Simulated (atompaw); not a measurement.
**PBE PAW (atompaw) dataset for Ga (Z = 31), scalar-relativistic all-electron reference.**

| Quantity | Value |
| --- | --- |
| Element | gallium (Ga) |
| Generator | atompaw 4.2.0.5 |
| Type | PAW |
| Functional | PBE |
| Relativity | scalar-relativistic |
| Frozen core | [Ar] |
| Valence charge | 13 |
| Reference configuration | 3d10 4s2 4p1 |
| Partial waves | 4s (bound): rc 1.95 bohr; 4s channel at -0.3 Ry: rc 1.95 bohr; 4p (bound): rc 1.95 bohr; 4p channel at 0.4 Ry: rc 1.95 bohr; 3d (bound): rc 0.75 bohr; 3d channel at -0.5 Ry: rc 0.75 bohr |
| Local potential | bessel scheme, radius 1.55 bohr |
| Core correction | smooth core density matched at 1.80 bohr |
| Augmentation charge | sinc compensation charge, radius 1.50 bohr; PAW radius 1.95 bohr; waves and projectors: custom rrkj gramschmidtortho |

(1) Estimate the cutoffs (Ry, on a coarse ladder) from which the occupation-weighted sum of valence levels, in a spherical-Bessel basis at the reference potential, stays within 10 and 1 mRy of its value at 400 Ry.

(2) What does a ghost test show?

(3) Is the overlap operator S = 1 + Σ q|β⟩⟨β| positive definite (Bessel basis up to 400 Ry)?

(4) Which valence shell sets the plane-wave cutoff?

Answers

(1) 300 Ry and over 300 Ry.

(2) No extra level below or beside the all-electron valence levels (s, p, d, f tested).

(3) Yes: its lowest eigenvalue is 0.41 (s channel).

(4) 3d: its level needs 300 Ry to come within 1 mRy, against 8 Ry for 4s.

Timing: the atompaw run behind this took 7.7 s (wall time) on one thread (processor not recorded).
